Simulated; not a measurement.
All-electron atom: La IV in [Xe]. All-electron calculation, Dirac Kohn-Sham, OLYP, spin-unpolarised, spherical densities, finite nucleus; Fermi nuclear charge, rms radius 4.855 fm. Program: a radial shooting solver on a logarithmic mesh with Libxc functionals.

Radial electron density D(r) = 4 pi r^2 rho(r):

r (bohr),D(r) (e/bohr)
0.002345,10.56
0.002687,13.01
0.003078,15.93
0.003555,19.61
0.004072,23.67
0.004703,28.63
0.005388,33.91
0.006173,39.72
0.00713,46.31
0.008168,52.74
0.009358,59.08
0.01081,65.29
0.01238,70.25
0.0143,74.04
0.01638,75.92
0.01877,75.97
0.02168,74.22
0.02483,71.44
0.02868,68.40
0.03286,66.72
0.03765,67.39
0.04348,71.46
0.04981,78.25
0.05707,86.49
0.06591,94.17
0.07551,97.70
0.0872,95.63
0.09991,88.65
0.1145,79.70
0.1322,72.72
0.1514,71.86
0.1735,76.46
0.2004,82.69
0.2296,83.62
0.2651,75.06
0.3038,59.51
0.348,42.96
0.4019,31.74
0.4605,29.65
0.5318,32.74
0.6093,34.68
0.698,32.06
0.8061,24.99
0.9236,17.56
1.058,12.17
1.222,9.306
1.4,8.130
1.617,6.990
1.852,5.408
2.122,3.553
2.451,1.862
2.808,0.8402
3.217,0.3180
3.715,0.09097
4.257,0.02122
4.916,0.003216
5.632,0.0003788

D(r) has 4 maxima, at r = 0.0176, 0.0773, 0.219, 0.609 bohr, and minima at 0.0342, 0.144, 0.446 bohr, inside which lie 2.03, 11.21, 28.94 electrons.

Cost: the calculation behind this took 0.19 s (wall time) on one thread of Arm Neoverse N1. The host was shared with other jobs.
